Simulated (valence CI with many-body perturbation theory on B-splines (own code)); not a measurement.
Values are calculated unless marked as measured or tabulated.
## From CI to CI+MBPT in Db⁸¹⁺

Level of theory: valence CI with perturbative core correlation (CI+MBPT): six valence electrons over a frozen Dirac-Fock core [Ar], radial functions for each j: 7 s, 7 p, 8 d, 6 f, 4 g, 1 h, with the one-electron correlation potential Σ1, the two-electron term Σ2, the three-electron term Σ3, Breit, model QED; selected CI, second order for the rest, scaled by the run's own slope (own B-spline code, finite nucleus).

The last digits are not significant, and no measured levels were compared; by estimate large intervals hold to a few tenths of a per cent, small ones and those within an open d or f shell to about a per cent. Among the levels kept, up to 400 cm⁻¹ of a level comes from second order outside the variational space, and about a tenth of that is noise between levels of different J, which matters for small intervals. The list stops below the first excitations out of the core. Only levels of the ground parity were solved; by the run's estimate the other parity begins above the list, which can be wrong where configurations are misplaced.

Each rung adds one term. CI alone is the Dirac-Coulomb CI over the frozen core; QED comes last and gives the full result, which names the levels. Energies are above (3d3/2^4 3d5/2^2) J=4 on the same rung, in × 10³ cm⁻¹.

Levels are named by their leading jj configuration (3d3/2^4 stands for four electrons in 3d with j = 3/2), which in mixed levels can hold well under half, so a name can repeat and another be missing. Letters in brackets count levels of one name in rising energy.

| Level | CI alone |
| --- | --- |
| (3d3/2^4 3d5/2^2) J=2 | 100.35 |
| (3d3/2^4 3d5/2^2) J=0 | 352.84 |
| (3d3/2^3 3d5/2^3) J=4 [a] | 2886.6 |
| (3d3/2^3 3d5/2^3) J=3 [a] | 2882.1 |
| (3d3/2^3 3d5/2^3) J=6 | 3008.0 |
| (3d3/2^3 3d5/2^3) J=1 [a] | 2940.2 |
| (3d3/2^3 3d5/2^3) J=5 | 2999.2 |
| (3d3/2^3 3d5/2^3) J=2 [a] | 3081.6 |
| (3d3/2^3 3d5/2^3) J=3 [b] | 3106.8 |
| (3d3/2^3 3d5/2^3) J=0 | 3202.4 |
| (3d3/2^3 3d5/2^3) J=4 [b] | 3293.5 |
| (3d3/2^3 3d5/2^3) J=3 [c] | 3304.1 |
| (3d3/2^3 3d5/2^3) J=1 [b] | 3286.9 |
| (3d3/2^3 3d5/2^3) J=2 [b] | 3311.7 |

(1) What do these energies become with core correlation, Breit and QED?

(2) How does the ionisation energy move along the ladder, and which term matters most?

Results:

(1) (3d3/2^4 3d5/2^2) J=2 115.66 (+15.31); (3d3/2^4 3d5/2^2) J=0 388.62 (+35.78); (3d3/2^3 3d5/2^3) J=4 [a] 2862.0 (-24.57); (3d3/2^3 3d5/2^3) J=3 [a] 2870.7 (-11.40); (3d3/2^3 3d5/2^3) J=6 2932.0 (-76.08); (3d3/2^3 3d5/2^3) J=1 [a] 2941.6 (+1.42); (3d3/2^3 3d5/2^3) J=5 2945.3 (-53.92); (3d3/2^3 3d5/2^3) J=2 [a] 3059.8 (-21.74); (3d3/2^3 3d5/2^3) J=3 [b] 3074.8 (-32.07); (3d3/2^3 3d5/2^3) J=0 3180.1 (-22.36); (3d3/2^3 3d5/2^3) J=4 [b] 3256.8 (-36.68); (3d3/2^3 3d5/2^3) J=3 [c] 3284.4 (-19.77); (3d3/2^3 3d5/2^3) J=1 [b] 3290.0 (+3.13); (3d3/2^3 3d5/2^3) J=2 [b] 3295.6 (-16.04).

(2) CI alone 11235, + Σ1 11237, + Σ2 11251, + Σ3 11251, + Breit 11243, + QED 11243 eV. The largest step is Σ2, 14 eV. NIST lists 11240 ± 160 eV (theoretical).

The calculation behind this took 3.7 min on one thread of Intel Xeon at 2.3 GHz. The host was shared, so the time is rough.
